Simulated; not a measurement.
These are the eigenvalues of the occupied orbitals of an atom or ion with whole-number occupations (eV). Calculated with a radial shooting solver on a logarithmic mesh with Libxc functionals: scalar-relativistic Kohn-Sham, exchange-only LDA, spin-polarised, spherical densities, point nucleus.

1s up: -117625.1
1s down: -117624.5
2s up: -25589.86
2s down: -25572.60
2p up: -22100.92
2p down: -22085.93
3s up: -9478.784
3s down: -9458.009
3p up: -8489.251
3p down: -8469.076
3d up: -7701.407
3d down: -7676.804

Which element is it, and in what charge state? The configuration may be excited. Open shells, if any, are filled with parallel spins first.

Answer. Z = 91, protactinium, charge +66: Pa66+ in [Ar] 3d7. The list shows which subshells hold electrons but not how many an open one holds; the 1s level, -4322.6 hartree, gives Z - s = 93.0 by -(Z - s)^2/2, which with screening and relativity narrows Z to a few neighbours, and the depths of the outer levels then fix element, charge and occupations together.

The run behind this took 0.16 s on one thread (processor not recorded).
